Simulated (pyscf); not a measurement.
Optimised with ωB97X-D3(BJ)/def2-SVP in PySCF.

Problem. HO–In(SiH₃)–Cl (SMILES [OH][In]([SiH3])[Cl]) → Cl–In (SMILES [Cl][In]) [singlet] + HO–SiH₃ (SMILES O[SiH3])
Surface: singlet. Broken: In–O, In–Si. Formed: O–Si. Give ΔE‡ and ΔE from ωB97M-D3(BJ)/def2-TZVP, relative to the reactant's lowest structure found.

Solution. ΔE‡ = 0.80 eV, ΔE = -1.03 eV. Zero-point energy shifts the barrier by 0.00 eV. The reactant structure keeps a soft imaginary mode of 26i cm⁻¹, so it is not quite a minimum. It is a 1,1-elimination, with an imaginary mode of 219i cm⁻¹. On the product side the descent ends in a bound adduct, 0.51 eV under the separated species and 2.05 eV under the saddle at ωB97X-D3(BJ)/def2-TZVP. At ωB97X-D3(BJ)/def2-TZVP the barrier from the zero used here is 0.90 eV. One saddle was located; it need not be the lowest between these sides. Elements past Kr carry the def2 core potentials, without spin-orbit coupling.
